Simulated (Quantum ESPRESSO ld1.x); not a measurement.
Results of a calculation; reference values are marked as such.
All-electron atom: Pu61+ in [Ar] 3d10 4s2 4p3. Level of theory: Dirac Kohn-Sham, PBE, spin-unpolarised, spherical densities, point nucleus; open shells are shared between the two j in proportion to 2j + 1 (ld1.x of Quantum ESPRESSO 7.5).

Spin-orbit splittings of the eigenvalues, e(l+1/2) - e(l-1/2), with zeta = 2 splitting/(2l+1) and mean radii in bohr:

\begin{tabular}{lrrrrr}
shell & occ. & splitting (eV) & zeta (eV) & <r> j=l-1/2 & <r> j=l+1/2 \\ \hline
2p & 6 & 4280 & 2853 & 0.04404 & 0.05450 \\
3p & 6 & 1032 & 687.9 & 0.1313 & 0.1489 \\
3d & 10 & 210.1 & 84.04 & 0.1278 & 0.1330 \\
4p & 3 & 357.3 & 238.2 & 0.2729 & 0.2979 \\
4d & 0 & 73.90 & 29.56 & 0.2833 & 0.2900 \\
\end{tabular}

Run time: the run behind this took 0.73 s (wall time) on one thread of Intel Xeon at 2.6 GHz. The host was shared, so the time is rough.
